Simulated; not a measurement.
Hf₂C₂. The state is a singlet with charge 0. Geometry B3LYP-D4/def2-TZVP.

Cartesian coordinates in Å:
```
Hf -0.481 1.424 -0.151
Hf -0.080 -1.177 0.945
C -0.547 -0.455 -0.879
C 1.108 0.207 0.085
```

In the def2 sets Hf takes a core potential; there is no spin–orbit coupling. HSE06 is defined as in plane-wave codes, on full-range PBE exchange. At PBE0-D4/def2-TZVP a triplet of charge 0 lies 0.35 eV below the restricted singlet, each at its own geometry. The structure comes from a short search, and lower isomers may exist.

Problem. Estimate the orbital energies around the gap (eV) with PBE-D4/def2-TZVPD, r2SCAN-D4/def2-TZVPD, PBE0-D4/def2-SVP, PBE0-D4/def2-TZVPD, HSE06-D4/def2-TZVP.

Solution. 
```
orbital  PBE-D4/def2-TZVPD  r2SCAN-D4/def2-TZVPD  PBE0-D4/def2-SVP  PBE0-D4/def2-TZVPD  HSE06-D4/def2-TZVP
HOMO−13             -33.31                -34.48            -36.08              -36.05              -35.61
HOMO−12             -32.81                -33.92            -35.45              -35.43              -34.99
HOMO−11             -32.78                -33.89            -35.40              -35.40              -34.95
HOMO−10             -32.73                -33.84            -35.37              -35.35              -34.90
 HOMO−9             -32.70                -33.80            -35.31              -35.30              -34.85
 HOMO−8             -32.49                -33.60            -35.09              -35.08              -34.63
 HOMO−7             -13.92                -14.60            -15.72              -15.85              -15.42
 HOMO−6             -11.22                -11.83            -12.81              -12.99              -12.56
 HOMO−5              -6.39                 -6.47             -7.22               -7.18               -6.78
 HOMO−4              -6.02                 -6.15             -6.97               -6.98               -6.57
 HOMO−3              -5.97                 -6.06             -6.91               -6.88               -6.48
 HOMO−2              -5.15                 -5.29             -6.17               -6.14               -5.73
 HOMO−1              -4.43                 -4.48             -5.20               -5.20               -4.80
   HOMO              -3.98                 -4.01             -4.54               -4.54               -4.17
   LUMO              -2.57                 -2.48             -2.03               -2.11               -2.40
 LUMO+1              -2.52                 -2.33             -1.76               -1.77               -2.05
 LUMO+2              -2.42                 -2.25             -1.66               -1.68               -1.97
 LUMO+3              -1.85                 -1.62             -1.06               -1.23               -1.41
 LUMO+4              -1.74                 -1.58             -1.00               -1.02               -1.33
 LUMO+5              -1.58                 -1.39             -0.86               -0.92               -1.17
```

Time and hardware: 5 timed runs behind this (inputs of 4 atoms) needed 2 to 6.5 s of wall time each (median 3.1 s), on 4 threads of Arm Neoverse N1. For example: PBE0-D4/def2-SVP single point, 2 s; PBE0-D4/def2-TZVPD single point, 3.1 s; PBE-D4/def2-TZVPD single point, 3.1 s; r2SCAN-D4/def2-TZVPD single point, 6.5 s. Launch command: `dft run in.yaml --threads 4 --pin off --events-out ev --progress --plain --max-ram 3916MiB`. This isn't a like-for-like benchmark. The hosts were shared with other jobs. The program was a development build.
